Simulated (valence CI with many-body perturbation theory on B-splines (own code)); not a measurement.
## Ts CII: electric-dipole lines

Level of theory: valence CI with perturbative core correlation (CI+MBPT): six valence electrons over a frozen Dirac-Fock core [Ne], radial functions for each j: 9 s, 9 p, 8 d, 6 f, 3 g, 1 h, with the one-electron correlation potential Σ1, the two-electron term Σ2, the three-electron term Σ3, Breit, model QED; selected CI, second order for the rest, scaled by the run's own slope (own B-spline code, finite nucleus).

The last digits are not significant, and no measured levels were compared; by estimate large intervals hold to a few tenths of a per cent, small ones and those within an open d or f shell to about a per cent. Among the levels kept, up to 1800 cm⁻¹ of a level comes from second order outside the variational space, and about a tenth of that is noise between levels of different J, which matters for small intervals. The start configuration was taken from a lighter ion of the sequence.

Lines 1 to 50 of 194 in falling wavelength, among levels below 4794.5 eV, chosen from the strongest by gf and those to the six lowest levels. Wavelengths and rates use the calculated energies. Electric multipoles are in the length gauge with retardation, E1 and E2 with the static RPA response of the core. Weak lines are less certain than strong ones. Lines between different terms over intervals too small for the method are left out, as are lines whose strength nearly cancels. The highest levels of a list are the least certain.

Levels are named by their leading jj configuration (3d3/2^4 stands for four electrons in 3d with j = 3/2), which in mixed levels can hold well under half, so a name can repeat and another be missing. Letters in brackets count levels of one name in rising energy.

| λ vac (nm) | Upper | Lower | A (s⁻¹) | log gf | Branch % |
| --- | --- | --- | --- | --- | --- |
| 5.189 | (3s 3p1/2^2 3p3/2^2 3d3/2) J=2 [a] | (3s^2 3p1/2 3p3/2^2 3d3/2) J=1 [c] | 9.50e+08 | -2.72 | 0.0 |
| 4.904 | (3s 3p1/2^2 3p3/2^2 3d3/2) J=2 [a] | (3s^2 3p1/2 3p3/2^2 3d3/2) J=2 [c] | 1.31e+09 | -2.63 | 0.0 |
| 4.631 | (3s 3p1/2^2 3p3/2^2 3d3/2) J=1 [b] | (3s^2 3p1/2 3p3/2^2 3d3/2) J=1 [d] | 2.74e+09 | -2.58 | 0.0 |
| 4.595 | (3s 3p1/2^2 3p3/2^2 3d3/2) J=3 [a] | (3s^2 3p1/2 3p3/2^2 3d3/2) J=2 [c] | 7.55e+09 | -1.78 | 0.0 |
| 4.458 | (3s^2 3p1/2 3p3/2 3d3/2^2) J=2 [a] | (3s^2 3p1/2 3p3/2^2 3d3/2) J=1 [d] | 1.60e+09 | -2.62 | 0.0 |
| 4.305 | (3s 3p1/2^2 3p3/2^2 3d3/2) J=3 [a] | (3s^2 3p1/2 3p3/2^2 3d3/2) J=3 [b] | 1.58e+09 | -2.51 | 0.0 |
| 4.266 | (3s 3p1/2^2 3p3/2^2 3d3/2) J=1 [b] | (3s^2 3p1/2 3p3/2^2 3d3/2) J=1 [c] | 3.49e+09 | -2.54 | 0.0 |
| 4.222 | (3s 3p1/2^2 3p3/2^2 3d3/2) J=4 | (3s^2 3p1/2 3p3/2^2 3d3/2) J=3 [b] | 1.95e+10 | -1.33 | 0.0 |
| 4.132 | (3s 3p1/2^2 3p3/2^2 3d3/2) J=2 [b] | (3s^2 3p1/2 3p3/2^2 3d3/2) J=1 [d] | 9.35e+09 | -1.92 | 0.0 |
| 3.991 | (3s 3p1/2^2 3p3/2^2 3d3/2) J=0 | (3s^2 3p1/2 3p3/2^2 3d3/2) J=1 [c] | 1.35e+10 | -2.49 | 0.0 |
| 3.936 | (3s^2 3p1/2 3p3/2 3d3/2^2) J=2 [a] | (3s^2 3p1/2 3p3/2^2 3d3/2) J=2 [c] | 2.04e+09 | -2.62 | 0.0 |
| 3.882 | (3s 3p1/2^2 3p3/2^2 3d3/2) J=3 [a] | (3s^2 3p1/2 3p3/2^2 3d3/2) J=2 [b] | 1.23e+09 | -2.71 | 0.0 |
| 3.838 | (3s 3p1/2^2 3p3/2^2 3d3/2) J=2 [b] | (3s^2 3p1/2 3p3/2^2 3d3/2) J=1 [c] | 1.50e+10 | -1.78 | 0.0 |
| 3.812 | (3s 3p1/2^2 3p3/2^2 3d3/2) J=3 [b] | (3s^2 3p1/2 3p3/2^2 3d3/2) J=2 [c] | 2.20e+09 | -2.47 | 0.0 |
| 3.792 | (3s 3p1/2^2 3p3/2^2 3d3/2) J=1 [c] | (3s^2 3p1/2 3p3/2^2 3d3/2) J=2 [c] | 3.35e+09 | -2.66 | 0.0 |
| 3.722 | (3s^2 3p1/2 3p3/2 3d3/2^2) J=2 [a] | (3s^2 3p1/2 3p3/2^2 3d3/2) J=3 [b] | 3.40e+09 | -2.45 | 0.0 |
| 3.680 | (3s 3p1/2^2 3p3/2^2 3d3/2) J=2 [b] | (3s^2 3p1/2 3p3/2^2 3d3/2) J=2 [c] | 8.32e+09 | -2.07 | 0.0 |
| 3.636 | (3s 3p1/2^2 3p3/2^2 3d3/2) J=2 [a] | (3s^2 3p1/2 3p3/2^2 3d3/2) J=3 [a] | 7.11e+09 | -2.15 | 0.0 |
| 3.620 | (3s 3p1/2^2 3p3/2^2 3d3/2) J=2 [c] | (3s^2 3p1/2 3p3/2^2 3d3/2) J=1 [d] | 1.50e+10 | -1.83 | 0.0 |
| 3.615 | (3s 3p1/2^2 3p3/2^2 3d3/2) J=2 [a] | (3s^2 3p1/2 3p3/2^2 3d3/2) J=1 [b] | 3.00e+09 | -2.53 | 0.0 |
| 3.611 | (3s 3p1/2^2 3p3/2^2 3d3/2) J=3 [b] | (3s^2 3p1/2 3p3/2^2 3d3/2) J=3 [b] | 1.31e+10 | -1.75 | 0.0 |
| 3.588 | (3s 3p1/2^2 3p3/2^3) J=2 | (3s^2 3p1/2 3p3/2^3) J=2 | 3.01e+10 | -1.54 | 0.0 |
| 3.551 | (3s 3p1/2^2 3p3/2^2 3d3/2) J=1 [a] | (3s^2 3p1/2 3p3/2^2 3d3/2) J=1 [b] | 2.76e+10 | -1.81 | 0.1 |
| 3.541 | (3s 3p1/2^2 3p3/2^2 3d3/2) J=3 [a] | (3s^2 3p1/2 3p3/2^2 3d3/2) J=4 | 5.74e+09 | -2.12 | 0.0 |
| 3.518 | (3s 3p1/2^2 3p3/2^2 3d3/2) J=2 [a] | (3s^2 3p1/2 3p3/2^2 3d3/2) J=2 [a] | 3.50e+10 | -1.49 | 0.1 |
| 3.502 | (3s 3p1/2^2 3p3/2^2 3d3/2) J=1 [b] | (3s^2 3p1/2 3p3/2^2 3d3/2) J=2 [b] | 1.09e+10 | -2.22 | 0.0 |
| 3.495 | (3s 3p1/2^2 3p3/2^2 3d3/2) J=1 [a] | (3s^2 3p1/2 3p3/2^2 3d3/2) J=0 | 1.62e+10 | -2.05 | 0.0 |
| 3.484 | (3s 3p1/2^2 3p3/2^2 3d3/2) J=4 | (3s^2 3p1/2 3p3/2^2 3d3/2) J=4 | 3.53e+10 | -1.24 | 0.1 |
| 3.463 | (3s 3p1/2^2 3p3/2^2 3d3/2) J=3 [a] | (3s^2 3p1/2 3p3/2^2 3d3/2) J=3 [a] | 3.79e+10 | -1.32 | 0.1 |
| 3.460 | (3s 3p1/2^2 3p3/2^3) J=2 | (3s^2 3p1/2 3p3/2^3) J=1 | 4.84e+10 | -1.36 | 0.1 |
| 3.458 | (3s 3p1/2^2 3p3/2^2 3d3/2) J=1 [a] | (3s^2 3p1/2 3p3/2^2 3d3/2) J=2 [a] | 1.97e+10 | -1.98 | 0.0 |
| 3.446 | (3s^2 3p1/2 3p3/2 3d3/2^2) J=1 [a] | (3s^2 3p1/2 3p3/2^2 3d3/2) J=1 [c] | 2.17e+10 | -1.94 | 0.0 |
| 3.413 | (3s^2 3p1/2 3p3/2 3d3/2^2) J=3 | (3s^2 3p1/2 3p3/2^2 3d3/2) J=2 [c] | 2.64e+09 | -2.49 | 0.0 |
| 3.409 | (3s 3p1/2^2 3p3/2^2 3d3/2) J=4 | (3s^2 3p1/2 3p3/2^2 3d3/2) J=3 [a] | 1.77e+10 | -1.56 | 0.0 |
| 3.402 | (3s^2 3p1/2 3p3/2 3d3/2^2) J=2 [a] | (3s^2 3p1/2 3p3/2^2 3d3/2) J=2 [b] | 1.09e+10 | -2.02 | 0.0 |
| 3.356 | (3s 3p1/2^2 3p3/2^2 3d3/2) J=3 [a] | (3s^2 3p1/2 3p3/2^2 3d3/2) J=2 [a] | 2.60e+10 | -1.51 | 0.1 |
| 3.323 | (3s 3p1/2^2 3p3/2^2 3d3/2) J=2 [a] | (3s^2 3p1/2 3p3/2^2 3d3/2) J=1 [a] | 4.05e+10 | -1.47 | 0.1 |
| 3.318 | (3s^2 3p1/2 3p3/2 3d3/2^2) J=1 [a] | (3s^2 3p1/2 3p3/2^2 3d3/2) J=2 [c] | 1.25e+10 | -2.21 | 0.0 |
| 3.310 | (3s^2 3p1/2 3p3/2^2 3d3/2) J=1 [a] | (3s^2 3p1/2 3p3/2^3) J=2 | 4.85e+10 | -1.62 | 0.1 |
| 3.308 | (3s 3p1/2^2 3p3/2^2 3d3/2) J=3 [b] | (3s^2 3p1/2 3p3/2^2 3d3/2) J=2 [b] | 4.24e+09 | -2.31 | 0.0 |
| 3.293 | (3s 3p1/2^2 3p3/2^2 3d3/2) J=1 [c] | (3s^2 3p1/2 3p3/2^2 3d3/2) J=2 [b] | 8.79e+10 | -1.37 | 0.2 |
| 3.269 | (3s 3p1/2^2 3p3/2^2 3d3/2) J=1 [a] | (3s^2 3p1/2 3p3/2^2 3d3/2) J=1 [a] | 6.83e+09 | -2.48 | 0.0 |
| 3.268 | (3s 3p1/2^2 3p3/2^2 3d3/2) J=2 [c] | (3s^2 3p1/2 3p3/2^2 3d3/2) J=2 [c] | 2.87e+10 | -1.64 | 0.0 |
| 3.251 | (3s^2 3p1/2 3p3/2 3d3/2^2) J=3 | (3s^2 3p1/2 3p3/2^2 3d3/2) J=3 [b] | 1.89e+10 | -1.68 | 0.0 |
| 3.241 | (3s^2 3p1/2 3p3/2 3d3/2^2) J=4 | (3s^2 3p1/2 3p3/2^2 3d3/2) J=3 [b] | 1.01e+10 | -1.84 | 0.0 |
| 3.208 | (3s 3p1/2^2 3p3/2^2 3d3/2) J=2 [b] | (3s^2 3p1/2 3p3/2^2 3d3/2) J=2 [b] | 5.64e+10 | -1.36 | 0.1 |
| 3.201 | (3s^2 3p1/2 3p3/2^2 3d3/2) J=1 [a] | (3s^2 3p1/2 3p3/2^3) J=1 | 2.54e+10 | -1.93 | 0.0 |
| 3.141 | (3s 3p1/2^2 3p3/2^2 3d3/2) J=1 [b] | (3s^2 3p1/2 3p3/2^2 3d3/2) J=1 [b] | 2.71e+10 | -1.92 | 0.0 |
| 3.136 | (3s^2 3p1/2 3p3/2^2 3d3/2) J=2 [a] | (3s^2 3p1/2 3p3/2^3) J=2 | 1.47e+10 | -1.97 | 1.6 |
| 3.119 | (3s 3p1/2^2 3p3/2^2 3d3/2) J=2 [c] | (3s^2 3p1/2 3p3/2^2 3d3/2) J=3 [b] | 1.56e+10 | -1.94 | 0.0 |

**Question.** How does gf follow from A for the line at 3.991 nm?

**Answer.** gf = 1.4992 × (2J+1)_upper × A / σ², with σ = 2505557 cm⁻¹ and 2J+1 = 1: gf = 0.00323.

Cost: the calculation behind this took 6.5 min of wall time on one thread of Intel Xeon at 2.3 GHz. The host was shared, so the time is rough.
